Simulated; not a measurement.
Reaction (formal exchange of groups at the Si–O bond): `C[SiH](O)O[SiH3]` + `B1CO1` → `[SiH3]B1CO1` + `C[SiH](O)O`

Isolated molecules relaxed with PBE0-D4/def2-TZVP; ΔE leaves out vibrations. CCSD(T)/CBS is the MP2 limit (def2-TZVPP, def2-QZVPP) plus CCSD(T) − MP2 in def2-TZVPP, frozen cores. Functionals use def2-TZVPP. B3LYP here is the variant with VWN-RPA as its local correlation; programs differ in this. Each species was taken in one conformer, which may not be the lowest.

```json
{"level": "B2PLYP", "ΔE (eV)": "1.16"}
{"level": "B3LYP", "ΔE (eV)": "1.12"}
```

(1) What does CCSD(T)/CBS give? (Estimate.)

Largest T1 diagnostic among the species: 0.016.

Results:

(1) The calculation gave: +1.14 eV. The listed levels differ from it by 0.02, -0.02 eV.

In def2-TZVPP, CCSD(T) changes the Hartree–Fock value by −0.27 eV (the triples alone add −0.04 eV) and MP2 changes it by −0.19 eV. From PBE to PBE0 (25 % exact exchange), in def2-TZVPP and without D4, ΔE moves by +0.09 eV.

CCSD(T)/CBS has its own doubt, a few kJ/mol and more with outer-core shells, so smaller differences from it don't rank the levels.

Wall times of runs on species here: PBE0-D4/def2-TZVP vibrational analysis (3 runs), 29 s to 1.9 min each. They ran on 2 threads of Arm Neoverse V1 or Arm Neoverse V2 (where recorded). Some shared hosts; development build.
